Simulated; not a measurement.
## What each rung costs, and what it gives

Saddle point of C₂H₉ClSi, singlet (C₂H₈Si (C[SiH2]C) + HCl → CH₅ClSi ([CH3][SiH2][Cl]) + CH₄; bonds formed: Si1–Cl7, C2–H6; bonds broken: Si1–C2, H6–Cl7), PBE0-D4/def2-TZVP structure:

```xyz
13
angstrom
Si -0.0342 -0.7797 0.0500
C 0.4158 0.8420 1.3868
H -0.9521 -1.7580 0.6568
H 1.3349 -1.2615 0.4263
C 0.0512 -0.4364 -1.7694
H -0.6777 0.7381 0.8021
Cl -2.2513 0.6396 -0.0030
H 0.6432 0.1866 2.2251
H 1.3086 1.1386 0.8397
H -0.0499 1.7514 1.7862
H 0.2764 0.6194 -1.9385
H -0.9087 -0.6414 -2.2412
H 0.8440 -1.0387 -2.2209
```

Barriers are electronic and count from the start structure reached by relaxing down the imaginary mode.

Computed with an electronic-structure code (basis: as named in each row); correlated methods freeze the cores. B3LYP uses VWN-RPA correlation. Extrapolation: Hartree–Fock as exp(−7.88 √X), correlation as X^−2.97.

Times are rough, for one single point on 8 threads of a shared host (Arm Neoverse V2).

The estimate by CCSD(T) at an estimated basis limit (MP2 extrapolated from triple and quadruple zeta, plus CCSD(T) − MP2 in triple zeta) is 40.54 kcal/mol.

| method | basis | time (s) | barrier (kcal/mol) | method less estimate |
| --- | --- | --- | --- | --- |
| HF | STO-3G | under 1 | 80.20 | 39.66 |
| PBE-D4 | STO-3G | under 1 | 51.89 | 11.35 |
| SPW92 | def2-SVP | under 1 | 29.89 | -10.65 |
| B3LYP-D4 | 6-31G | under 1 | 40.35 | -0.19 |
| PBE-D4 | def2-SVP | under 1 | 35.78 | -4.76 |
| PBE0-D4 | def2-SVP | under 1 | 39.00 | -1.54 |
| SPW92 | def2-TZVPP | under 1 | 28.29 | -12.25 |
| PBE-D4 | def2-TZVPP | 1 | 33.98 | -6.56 |
| BLYP-D4 | def2-TZVPP | 1 | 37.85 | -2.69 |
| B3LYP-D4 | def2-TZVPP | 2 | 40.04 | -0.50 |
| BHLYP-D4 | def2-TZVPP | 2 | 43.39 | 2.85 |
| PBE0-D4 | def2-TZVPP | 2 | 36.94 | -3.60 |
| wB97M-V | def2-SVP | 2 | 41.61 | 1.07 |
| CAM-B3LYP-D4 | def2-TZVPP | 2 | 41.74 | 1.20 |
| CCSD(T) | def2-SVP | 2 | 49.86 | 9.32 |
| r2SCAN-D4 | def2-TZVPP | 2 | 35.84 | -4.70 |
| r2SCAN0-D4 | def2-TZVPP | 3 | 37.90 | -2.64 |
| B2PLYP | def2-TZVPP | 3 | 41.67 | 1.13 |
| RPA on PBE | def2-TZVPP | 3 | 43.77 | 3.23 |
| PBE-QIDH | def2-TZVPP | 3 | 39.49 | -1.05 |
| wB97X-V | def2-TZVPP | 4 | 41.06 | 0.52 |
| wB97M-V | def2-TZVPP | 6 | 39.48 | -1.06 |
| B97M-V | def2-TZVPP | 6 | 40.28 | -0.26 |
| MP2 | def2-QZVPP | 15 | 39.03 | -1.51 |
| CCSD(T) | def2-TZVPP | 86 | 42.92 | 2.38 |

All methods are single points on the PBE0-D4 structures.

T1 diagnostic: at most 0.011.

Labels in which every atom is bracketed show which atoms are joined, not bond orders.
